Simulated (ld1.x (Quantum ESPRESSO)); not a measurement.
**Cutoff test, Po (Z = 84), TM**

```
Element                 : polonium
Generator               : ld1.x (Quantum ESPRESSO) 7.5
Type                    : norm-conserving Troullier–Martins (Kleinman–Bylander form)
Functional              : PBE
Relativity              : scalar-relativistic
Frozen core             : [Xe] 4f14 5d10
Valence charge          : 6
Reference configuration : 6s2 6p3.5 (charge +0.5)
Partial waves           : 6p (bound): rc 2.50 bohr; 6d channel at 0.45 Ry: rc 2.10 bohr; 6s (bound): rc 1.70 bohr
Local potential         : the s channel
Core correction         : none
```

The pseudo-atom Hamiltonian at the reference potential is diagonalised in spherical Bessel functions j_l(qr) that vanish at 20 bohr, with q² up to the cutoff. All-electron valence levels (Ry): 6p -0.6742, 6s -1.5296.

Question: How do the lowest levels (Ry) of each channel move with the cutoff, and are there ghosts?

Answer:

| cutoff (Ry) | p #1 | d #1 | d #2 | s #1 | s #2 | f #1 | Σ f·Δε (mRy) |
| --- | --- | --- | --- | --- | --- | --- | --- |
| 8 | -0.6586 | -0.2363 | -0.0137 | -1.4729 | -0.1977 | 0.0318 | 167.9 |
| 15 | -0.6734 | -0.2836 | -0.0174 | -1.5067 | -0.2032 | 0.0318 | 48.6 |
| 25 | -0.6739 | -1.3400 | -0.0415 | -1.5212 | -0.2046 | 0.0318 | 17.7 |
| 40 | -0.6742 | -6.7828 | -0.0682 | -1.5276 | -0.2054 | 0.0318 | 4.1 |
| 55 | -0.6742 | -8.7775 | -0.0747 | -1.5291 | -0.2056 | 0.0318 | 1.1 |
| 80 | -0.6742 | -9.9014 | -0.0777 | -1.5294 | -0.2056 | 0.0318 | 0.4 |
| 400 | -0.6742 | -9.9820 | -0.0778 | -1.5296 | -0.2056 | 0.0318 | 0.0 |

Result: ghost state, extra bound levels that the all-electron valence spectrum of the same l lacks: d at -135.8 eV (a true bound ghost makes a file unfit for plane-wave use); 10 mRy is reached at 30 Ry and 1 mRy at 60 Ry.

Timing: the run behind this took 1.7 s of wall time on one thread (processor not recorded).
